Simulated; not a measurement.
Reactions of AlH5OSSi, SMILES `O[SiH]([AlH2])S`.

Calculated with an electronic-structure code (gas phase, PBE0-D4/def2-TZVP geometries, no zero-point term in ΔE). CCSD(T)/CBS adds triple-zeta CCSD(T) − MP2 to the extrapolated MP2 energy (def2 sets, frozen cores). This one scheme is used for every species. Functionals use def2-TZVPP. Each species was taken in one conformer, which may not be the lowest. Close contacts that the SMILES don't draw, and that count in the energies: S···Al 2.49 Å in `O[SiH]([AlH2])S`.

```
                                                                          reaction  CCSD(T)/CBS(def2) (kcal/mol)
                                           `O[SiH]([AlH2])S` → `[AlH3]` + `O[Si]S`                             ?
                 `O[SiH]([AlH2])S` + `[AlH2][SH]` → `[AlH2][S][AlH2]` + `O[SiH2]S`                         -29.9
         `O[SiH]([AlH2])S` + `C=C(N)[SiH3]` → `C=C([SiH3])[NH][AlH2]` + `O[SiH2]S`                         -24.2
`O[SiH]([AlH2])S` + `S[SiH]1C[SiH2]1` → `[AlH2][C@H]1[SiH2][Si@@H]1S` + `O[SiH2]S`                         -10.9
                                       `O[SiH]([AlH2])S` → `O[SiH]` + `[AlH2][SH]`                          31.6
                                 `O[SiH]([AlH2])S` + H₂O → `O[SiH](O)[AlH2]` + H₂S                          -3.2
                               `O[SiH]([AlH2])S` + `CF` → `O[SiH]([AlH2])CF` + H₂S                          25.1
                                 `O[SiH]([AlH2])S` + H–F → `O[SiH](F)[AlH2]` + H₂S                             ?
```

Q: Fill in the missing values. (Best estimate.)

A: the program gave: `O[SiH]([AlH2])S` → `[AlH3]` + `O[Si]S`: +35.3 kcal/mol; `O[SiH]([AlH2])S` + H–F → `O[SiH](F)[AlH2]` + H₂S: -15.8 kcal/mol.

Largest T1 diagnostic: 0.016, for `O[SiH]`.

Wall times of runs on species here (2 to 13 atoms): PBE0-D4/def2-TZVPP single point (18 runs), 0.15 to 5.5 s each; PBE0-D4/def2-TZVP relaxation (18 runs), 0.6 to 99 s each; CCSD(T)/def2-TZVPP single point (18 runs), 0.25 s to 4.6 min each; PBE0-D4/def2-TZVP vibrational analysis (15 runs), 0.8 s to 2.7 min each. They ran on 2 to 4 threads of various AMD EPYC and Arm Neoverse processors (where recorded). Some hosts were shared with other jobs. The program was a development build.
